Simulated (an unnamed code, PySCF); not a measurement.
C2H11NSi2 (SMILES C[SiH](C)[SiH2]N), singlet, geometry from GFN2-xTB, atoms displaced at random by about 0.03 Å a coordinate. Base run: B3LYP/STO-3G, gradient run with PySCF.

Input for PySCF:
```python
from pyscf import gto, scf, dft

mol = gto.M(
    atom='''
Si   -0.92004147    0.08953204   -0.41451578
C    -1.11097816   -1.85995567   -0.72931309
C    -1.83962567    0.42355546    1.18426805
Si    1.32078978    0.76823288   -0.32462922
N     2.23962396   -0.01953357    0.88421369
H    -1.66369075    0.74600512   -1.51504074
H    -2.05835610   -2.14912860   -0.73924873
H    -0.62098461   -2.09103463   -1.63340251
H    -0.68318608   -2.39638337    0.04484131
H    -1.86403632    1.53470925    1.42149894
H    -1.44769124   -0.06463078    2.08789623
H    -2.83313929    0.15354654    1.18260969
H     2.01731005    0.53676829   -1.54007313
H     1.42362679    2.12807953   -0.05128380
H     2.46999440   -1.00226139    0.84554107
H     2.06395017    0.20383738    1.80918862
''',
    basis='sto-3g',
    verbose=4,
)

mf = dft.RKS(mol)
mf.xc = 'b3lyp'
mf.kernel()
g = mf.nuc_grad_method()
grad = g.kernel()
```

Programs used: unnamed code, PySCF; a row that names a program was run with it.

The coordinate followed is y of atom 13.

Each row names what was changed in the base input (with any setting that the change needs).

| change | dE/dx (Eh/bohr) | net force (Eh/bohr) |
|---|---|---|
| base | 0.004110 | 0.000020 |
| finite difference step (bohr) = 0.05; conv_tol = 1e-11 | 0.004095 | - |
| finite difference step (bohr) = 1e-5; conv_tol = 1e-11 | 0.004109 | - |
| conv_tol = 1e-11 | 0.004110 | 0.000020 |
| grids.level = 5; grid_response = off | 0.004110 | 0.000004 |
| grids.level = 1; grid_response = on | 0.004062 | 0.000000 |
| density fitting = on | 0.004113 | 0.000020 |
| finite difference step (bohr) = 0.2; conv_tol = 1e-11 | 0.003884 | - |
| code = unnamed | 0.004110 | 0.000000 |
| conv_tol = 1e-6 | 0.004110 | 0.000020 |
| conv_tol = 1e-4 | 0.004104 | 0.000020 |
| grids.level = 5; grid_response = on | 0.004110 | 0.000000 |

The net force is zero for an exact gradient.
